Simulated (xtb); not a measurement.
xtb input (GFN2-xTB):

```bash
xtb mol.xyz --gfn 2 --sp --chrg 0 --uhf 0
```
mol.xyz:
```
12

C     -1.86451500    -0.19305099    -0.30229087
C     -0.56333315    -0.04154812     0.48026975
C      0.64701013     0.05136304    -0.42749150
O      1.80978774     0.19009325     0.38569311
H     -1.85657416    -1.09701737    -0.91613990
H     -2.02991663     0.65781071    -0.96765210
H     -2.72100087    -0.25792182     0.36994247
H     -0.59818899     0.85497302     1.10460412
H     -0.42584240    -0.88977339     1.15582038
H      0.54058237     0.91196633    -1.10137152
H      0.71473927    -0.85110660    -1.04961729
H      2.58292759     0.24973953    -0.18405526
```

End of the output:

```
     9   1 H    0.998 --     2 C    0.976
    10   1 H    1.000 --     3 C    0.972
    11   1 H    1.000 --     3 C    0.972
    12   1 H    0.919 --     4 O    0.907
 ---------------------------------------------------------------------------

Topologies differ in total number of bonds
Writing topology from bond orders to xtbtopo.mol

molecular dipole:
                 x           y           z       tot (Debye)
 q only:       -0.120      -0.025      -0.441
   full:       -0.032      -0.023      -0.693       1.763
molecular quadrupole (traceless):
                xx          xy          yy          xz          yz          zz
 q only:        1.868       0.201      -0.957      -2.714      -0.266      -0.911
  q+dip:        1.250      -0.017       0.071      -4.506      -0.486      -1.320
   full:        2.012       0.143      -0.697      -4.256      -0.439      -1.315

           -------------------------------------------------
          | TOTAL ENERGY              -14.556069076392 Eh   |
          | GRADIENT NORM               0.014858694117 Eh/α |
          | HOMO-LUMO GAP              11.947596384827 eV   |
           -------------------------------------------------

------------------------------------------------------------------------
------------------------------------------------------------------------
 total:
Note: The following floating-point exceptions are signalling: IEEE_UNDERFLOW_FLAG IEEE_DENORMAL
normal termination of xtb
 SCF:
```
